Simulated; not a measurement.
Reaction (formal exchange of groups at the Si–C bond): `CCC[SiH2]Cl` + `C=C[SiH](O)O` → `O[SiH](O)[SiH2]Cl` + `C=CCCC`

Computed with an electronic-structure code on PBE0-D4/def2-TZVP structures; ΔE is electronic, products minus reactants. CBS: MP2 limit from def2 TZ/QZ plus the TZ coupled-cluster correction, frozen cores. Functionals use def2-TZVPP. Each species was taken in one conformer, which may not be the lowest.

```json
{"level": "ωB97X-V", "ΔE (kJ/mol)": "52.2"}
{"level": "HF/CBS(def2)", "ΔE (kJ/mol)": "53.8"}
```

Question: What does CCSD(T)/CBS give? (Best estimate.)

Answer: Computed: +55.9 kJ/mol. The listed levels differ from it by -3.7, -2.1 kJ/mol.

Largest T1 diagnostic among the species: 0.012.

From PBE to PBE0 (25 % exact exchange), in def2-TZVPP and without D4, ΔE moves by +4.1 kJ/mol.

CCSD(T)/CBS has its own doubt, a few kJ/mol and more with outer-core shells, so smaller differences from it don't rank the levels.

Wall-clock time of a run on species here: PBE0-D4/def2-TZVP vibrational analysis, 2.1 min. It ran on 4 threads of Arm Neoverse V2. Shared host; development build.
